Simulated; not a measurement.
A geometry relaxed with PBE0-D4/def2-SVP, charge 0, multiplicity 1:

```xyz
12

B      1.0982     1.0375     0.4675
N      0.1320     0.1247     0.0562
C      0.4401    -1.2324    -0.3321
C     -1.2749     0.4437    -0.0233
H      2.2565     0.6896     0.5059
H      0.7557     2.1563     0.7763
H      1.5192    -1.4113    -0.2505
H      0.1287    -1.4292    -1.3737
H     -0.0867    -1.9601     0.3110
H     -1.8708    -0.2169     0.6318
H     -1.4428     1.4833     0.2834
H     -1.6551     0.3148    -1.0526
```

Problem. Write the SMILES and the bond lengths and angles.

Solution. `BN(C)C`
Bonded distances (Å): B1–N2 1.391, B1–H5 1.210, B1–H6 1.210, N2–C3 1.445, N2–C4 1.445, C3–H7 1.097, C3–H8 1.105, C3–H9 1.105, C4–H10 1.105, C4–H11 1.097, C4–H12 1.105. Bond angles (°): N2–B1–H5 119.0, N2–B1–H6 119.0, H5–B1–H6 121.9, B1–N2–C3 123.2, B1–N2–C4 123.2, C3–N2–C4 113.6, N2–C3–H7 110.1, N2–C3–H8 111.1, N2–C3–H9 111.1, H7–C3–H8 108.6, H7–C3–H9 108.6, H8–C3–H9 107.3, N2–C4–H10 111.1, N2–C4–H11 110.1, N2–C4–H12 111.1, H10–C4–H11 108.6, H10–C4–H12 107.3, H11–C4–H12 108.6.
